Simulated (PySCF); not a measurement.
Geometries of 2 isomers of C7H5F3O, from PySCF 2.14.0, PBE0-D3(BJ)/def2-SVP geometry optimisation, gas phase. One conformer each, no zero-point energy, no frequencies.

Question: Which isomer lies lower at this level?
A.
```xyz
16
angstrom
O     -3.105    0.332   -0.668
C     -1.801    0.177   -0.380
C     -1.002    1.328   -0.353
C      0.349    1.224   -0.060
C      0.926   -0.022    0.208
C      2.398   -0.122    0.474
F      2.840    0.906    1.207
F      3.112   -0.117   -0.662
F      2.712   -1.247    1.125
C      0.128   -1.165    0.183
C     -1.228   -1.070   -0.109
H     -3.543   -0.526   -0.656
H     -1.466    2.293   -0.560
H      0.968    2.123   -0.031
H      0.570   -2.139    0.400
H     -1.850   -1.970   -0.124
```
B.
```xyz
16
angstrom
F      2.394   -1.752    0.553
C      2.623   -0.448    0.399
F      2.577    0.107    1.610
F      3.840   -0.293   -0.085
O      1.768    0.126   -0.463
C      0.402    0.130   -0.260
C     -0.333    0.732   -1.280
C     -1.719    0.796   -1.183
C     -2.372    0.261   -0.072
C     -1.624   -0.336    0.938
C     -0.233   -0.409    0.858
H      0.201    1.142   -2.139
H     -2.292    1.268   -1.984
H     -3.460    0.311    0.004
H     -2.124   -0.757    1.813
H      0.334   -0.879    1.661
```

Answer: A. That is `Oc1ccc(C(F)(F)F)cc1` (4-(trifluoromethyl)phenol), 2.9 kcal/mol below the other.

```tsv
SMILES	atoms numbered as above	E (Eh)	relative (kcal/mol)	relative (kJ/mol)	dipole (D)
Oc1ccc(C(F)(F)F)cc1	[OH:1][c:2]1[cH:3][cH:4][c:5]([C:6]([F:7])([F:8])[F:9])[cH:10][cH:11]1	-643.38579	0.0	0.0	3.37
FC(F)(F)Oc1ccccc1	[F:1][C:2]([F:3])([F:4])[O:5][c:6]1[cH:7][cH:8][cH:9][cH:10][cH:11]1	-643.38125	2.9	11.9	2.00
```

As drawn, the lower has an O–H bond, which the higher lacks.

Time and hardware: of two timed runs behind this (PBE0-D3(BJ)/def2-SVP geometry optimisation; inputs of 16 atoms), the shorter took 58 s of wall time and the longer 2.7 min, on 1 to 2 threads of Intel Xeon 6975P-C (where recorded). Some hosts were shared with other jobs, which can slow a run.
